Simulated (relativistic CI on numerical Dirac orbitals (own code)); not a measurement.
**Slater and spin-orbit integrals, Rn85+**

Computed by Dirac equation for one electron, model QED (radiative potential, 1s self-energy scaled to tabulated hydrogen-like ionisation energies) (own radial code, finite nucleus).

Slater integrals F^k, G^k are unscaled and averaged over j, outside the closed core (none); ζ comes from projecting the Hamiltonian with its Breit term on Σ l·s of the shell.

- 2p: ζ(2p) = 1.7789e+07 cm⁻¹; <r>(2p) = 0.05293, <r^2>(2p) = 0.003438 (bohr units).
- 3p: ζ(3p) = 5.3041e+06 cm⁻¹; <r>(3p) = 0.1348, <r^2>(3p) = 0.02117 (bohr units).
- 3d: ζ(3d) = 847270 cm⁻¹; <r>(3d) = 0.1181, <r^2>(3d) = 0.01603 (bohr units).

Averages of the first 10 configurations, taken without configuration mixing, which lowers the lowest level and can move excited configurations by several eV; other configurations of the list can lie among them:

```
Configuration  Parity  States  Average energy above the lowest level (eV)
           1s    even       2                                           0
           2s    even       2                                       83782
           2p     odd       6                                       85939
           3s    even       2                                      100304
           3p     odd       6                                      100947
           3d    even      10                                      101432
           4s    even       2                                      105944
           4p     odd       6                                      106213
           4d    even      10                                      106416
           4f     odd      14                                      106491
```

Time and hardware: a run of the calculation behind this needed 2 s (wall time) on one thread (processor not recorded).
